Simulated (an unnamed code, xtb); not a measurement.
## Relative energy of two isomers of CH4F4GeSi

Structure X is `F[SiH2][GeH2][C](F)(F)F`, a singlet and structure Y is `F[Si@@H]([GeH3])C(F)(F)F`, a singlet. Both are isolated molecules in the gas phase, relaxed with PBE-D3(BJ)/def2-SVP; the shapes shown needn't be the lowest conformers.

X (Å):

```xyz
11

C    -1.0836   -0.7477   -1.0689
F    -2.1271   -0.0885    3.7102
F    -0.2391   -1.4255   -1.8797
F    -0.9402    0.5761   -1.3425
F    -2.3513   -1.0951   -1.4155
Ge   -0.7539   -1.1113    0.8869
Si   -2.3498    0.1890    2.1045
H    -2.1463    1.6524    1.8376
H    -3.7472   -0.2180    1.7360
H     0.7104   -0.7024    1.1772
H    -0.9297   -2.6351    1.0941
```

Y (Å):

```xyz
11

C    -1.2998    1.1882    0.5508
F    -1.8051   -0.6318   -1.6501
F    -1.5873    1.3532    1.8754
F     0.0524    1.1536    0.4327
F    -1.7397    2.2884   -0.1030
Ge   -1.1607   -2.2689    1.1766
Si   -2.1259   -0.4636   -0.0478
H    -3.6055   -0.2924    0.1265
H     0.3645   -2.3066    0.9183
H    -1.7923   -3.6119    0.7344
H    -1.4229   -2.0531    2.6878
```

Problem. Estimate which is lower in electronic energy at CCSD(T)/def2-SVP + ΔMP2/def2-TZVPP, and by roughly how much.

Solution. Too close to call at this level: CCSD(T)/def2-SVP + ΔMP2/def2-TZVPP gives E(Y) − E(X) = −1.41 kcal/mol.

The same difference at several levels:

```tsv
level	geometry	E(Y) − E(X) (kcal/mol)	departure from the last row (kcal/mol)	job, with rough time for the two
GFN2-xTB	GFN2-xTB	+11.22	+12.64	optimisation
HF/STO-3G	GFN2-xTB	−3.94	−2.52	single point, 0.56 s
r2SCAN-D4/def2-SVP	GFN2-xTB	−1.56	−0.15	single point, 3.3 s
PBE-D3(BJ)/def2-SVP	PBE-D3(BJ)/def2-SVP	−2.46	−1.05	optimisation, 48 s
HF/def2-SVP	PBE-D3(BJ)/def2-SVP	−1.72	−0.30	part of the CCSD(T) run
MP2/def2-SVP	PBE-D3(BJ)/def2-SVP	−2.04	−0.63	part of the CCSD(T) run
CCSD(T)/def2-SVP	PBE-D3(BJ)/def2-SVP	−2.09	−0.67	single point
CCSD(T)/def2-SVP + ΔMP2/def2-TZVPP	PBE-D3(BJ)/def2-SVP	−1.41		single point, 57 s
```

As drawn, Y has 1 C–Si, 1 Ge–H in place of 1 C–Ge, 1 Si–H.

GFN2-xTB puts the two in the other order. The largest departure from CCSD(T)/def2-SVP + ΔMP2/def2-TZVPP is that of GFN2-xTB, 12.64 kcal/mol. The last row adds to CCSD(T) the change of the MP2 difference between the two basis sets, here +0.67 kcal/mol.

With thermal terms from frequencies at re-optimised GFN2-xTB minima (ideal gas, soft modes damped towards free rotors, one conformer each, 298.15 K, 1 atm): the zero-point term adds +0.41 kcal/mol; ΔH is −1.14 and ΔG −0.87 kcal/mol.

The correlated steps freeze 19 core orbitals; the filled d shell of Ge is correlated, in a basis made for valence electrons. Mirror images aren't counted in ΔG. Codes used: unnamed code, xtb 6.7.1; the last row on 2 threads of Intel(R) Xeon(R) 6975P-C (Granite Rapids) on a shared host.
